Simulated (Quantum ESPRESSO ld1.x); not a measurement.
These are the eigenvalues of the occupied orbitals of an atom or ion with whole-number occupations (eV). Calculated with ld1.x of Quantum ESPRESSO 7.5: Dirac Kohn-Sham, LDA (Slater exchange, Perdew-Zunger correlation), spin-unpolarised, spherical densities, point nucleus.

| orbital | eigenvalue |
|---|---|
| 1s1/2 | -110787 |
| 2s1/2 | -25627.7 |
| 2p1/2 | -25008.9 |
| 2p3/2 | -21861.1 |
| 3s1/2 | -10361.0 |
| 3p1/2 | -10137.3 |

Which element is it, and in what charge state? The configuration may be excited. Open shells, if any, fill j = l - 1/2 first.

Answer. Z = 88, radium, charge +74: Ra74+ in [Ne] 3s2 3p2. The list shows which subshells hold electrons but not how many an open one holds; the 1s level, -4071.4 hartree, gives Z - s = 90.2 by -(Z - s)^2/2, which with screening and relativity narrows Z to a few neighbours, and the depths of the outer levels then fix element, charge and occupations together.

The calculation behind this needed 0.58 s on one thread (processor not recorded).
